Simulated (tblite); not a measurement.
Compound: C4H6O2Si.
Bonds: O1–C2 (double), C2–C3 (double), C3–C4, C4–O5 (double), C3–C6, C6–Si7. Hydrogens: H8 on C4; H9, H10 on C6; H11, H12, H13 on Si7.

Computed with GFN2-xTB (tblite), gas phase: L-BFGS steps from a force-field or distance-geometry start until the largest atomic force falls under 0.01 eV/Å.

Step 6: E = -583.0908 eV
```
atom  x, y, z in Å  |  force x, y, z in eV/Å
O1      0.0936    3.0420   -0.7766    0.015  -0.086   0.047
C2     -0.2050    1.9652   -0.4657    0.024   0.105  -0.044
C3     -0.5908    0.7580   -0.1497    0.051  -0.090   0.054
C4     -1.7458    0.1854   -0.8352    0.062   0.096   0.019
O5     -2.1814   -0.9140   -0.6110   -0.014  -0.181   0.051
C6      0.1041   -0.0671    0.9113   -0.008   0.015   0.021
Si7     1.4556   -1.2395    0.2208   -0.081   0.101  -0.016
H8     -2.2177    0.8520   -1.5789    0.044  -0.003   0.007
H9      0.5498    0.5957    1.6539   -0.025   0.018  -0.006
H10    -0.6594   -0.6592    1.4187   -0.022   0.037  -0.070
H11     0.8904   -2.1273   -0.7820   -0.055  -0.047  -0.056
H12     2.4984   -0.4032   -0.3742    0.029   0.038  -0.032
H13     2.0039   -1.9875    1.3508   -0.019  -0.004   0.026
```

Step 7: E = -583.0922 eV
```
atom  x, y, z in Å  |  force x, y, z in eV/Å
O1      0.0937    3.0402   -0.7761    0.040  -0.028   0.038
C2     -0.2025    1.9638   -0.4635   -0.019   0.056  -0.052
C3     -0.5903    0.7573   -0.1470    0.043  -0.074   0.004
C4     -1.7445    0.1840   -0.8332    0.035   0.031   0.026
O5     -2.1814   -0.9166   -0.6108    0.033  -0.092   0.046
C6      0.1059   -0.0665    0.9117   -0.031   0.027   0.025
Si7     1.4548   -1.2385    0.2187   -0.074   0.076  -0.012
H8     -2.2151    0.8506   -1.5771    0.037   0.002   0.002
H9      0.5484    0.5986    1.6539   -0.014  -0.002   0.006
H10    -0.6621   -0.6560    1.4136   -0.014   0.003  -0.027
H11     0.8885   -2.1284   -0.7831   -0.046  -0.029  -0.045
H12     2.4985   -0.4021   -0.3746    0.027   0.037  -0.037
H13     2.0017   -1.9858    1.3499   -0.016  -0.007   0.024
```

Step 8: E = -583.0932 eV
```
atom  x, y, z in Å  |  force x, y, z in eV/Å
O1      0.0947    3.0388   -0.7751    0.053   0.016   0.025
C2     -0.2012    1.9629   -0.4626   -0.046  -0.011  -0.038
C3     -0.5890    0.7560   -0.1452    0.025  -0.008  -0.052
C4     -1.7431    0.1825   -0.8310    0.009  -0.031   0.018
O5     -2.1804   -0.9195   -0.6100    0.068  -0.007   0.038
C6      0.1066   -0.0656    0.9126   -0.039   0.025   0.022
Si7     1.4528   -1.2363    0.2168   -0.036   0.022  -0.014
H8     -2.2123    0.8495   -1.5758    0.031  -0.008   0.009
H9      0.5470    0.6008    1.6541   -0.004  -0.008   0.027
H10    -0.6645   -0.6536    1.4092   -0.015  -0.025   0.014
H11     0.8862   -2.1297   -0.7847   -0.031   0.002  -0.018
H12     2.4991   -0.4006   -0.3756    0.007   0.025  -0.031
H13     1.9997   -1.9846    1.3496   -0.024   0.007   0.000
```

Step 9: E = -583.0939 eV
```
atom  x, y, z in Å  |  force x, y, z in eV/Å
O1      0.0964    3.0381   -0.7739    0.055   0.037   0.015
C2     -0.2014    1.9624   -0.4630   -0.041  -0.033  -0.023
C3     -0.5877    0.7551   -0.1452    0.005   0.023  -0.066
C4     -1.7420    0.1813   -0.8294    0.001  -0.059   0.004
O5     -2.1785   -0.9216   -0.6087    0.076   0.031   0.032
C6      0.1063   -0.0646    0.9136   -0.030   0.016   0.011
Si7     1.4508   -1.2344    0.2155    0.000  -0.014  -0.017
H8     -2.2101    0.8487   -1.5748    0.023  -0.020   0.014
H9      0.5461    0.6019    1.6547   -0.002  -0.006   0.038
H10    -0.6661   -0.6527    1.4070   -0.018  -0.033   0.033
H11     0.8842   -2.1305   -0.7861   -0.020   0.027   0.003
H12     2.4996   -0.3992   -0.3769   -0.016   0.011  -0.022
H13     1.9980   -1.9838    1.3494   -0.033   0.020  -0.022
```

Problem. Estimate the geometry and energy of step 10. (The exact step hangs on the optimiser's Hessian estimate; all steps are aligned on step 9, rigid shifts and turns removed.)

Solution. E = -583.0948 eV, largest force 0.078 eV/Å
```
atom  x, y, z in Å  |  force x, y, z in eV/Å
O1      0.0995    3.0375   -0.7719    0.047   0.040   0.006
C2     -0.2023    1.9621   -0.4643   -0.014  -0.029  -0.005
C3     -0.5860    0.7540   -0.1465   -0.011   0.052  -0.053
C4     -1.7404    0.1793   -0.8275    0.003  -0.066  -0.019
O5     -2.1747   -0.9244   -0.6061    0.062   0.039   0.026
C6      0.1052   -0.0631    0.9150   -0.010  -0.003  -0.004
Si7     1.4482   -1.2322    0.2135    0.033  -0.038  -0.016
H8     -2.2069    0.8473   -1.5734    0.003  -0.035   0.011
H9      0.5449    0.6030    1.6562   -0.007  -0.007   0.041
H10    -0.6684   -0.6523    1.4051   -0.013  -0.027   0.043
H11     0.8813   -2.1309   -0.7878   -0.009   0.051   0.022
H12     2.4999   -0.3972   -0.3789   -0.045  -0.008  -0.010
H13     1.9953   -1.9824    1.3488   -0.039   0.031  -0.043
```

The energy changes by -0.0009 eV. The first-order estimate −F·Δx gives -0.0012 eV and the mean of the old and new forces, exact on a quadratic surface, -0.0009 eV. The step makes an angle of 58° with the force vector and moves no atom by more than 0.005 Å.

The cost below is that of the whole relaxation. Hardware: an Arm Neoverse V2 with one thread, no GPU, shared host with 32 logical CPUs at a one-minute load of 22. Cost: 0.35 s of wall time.
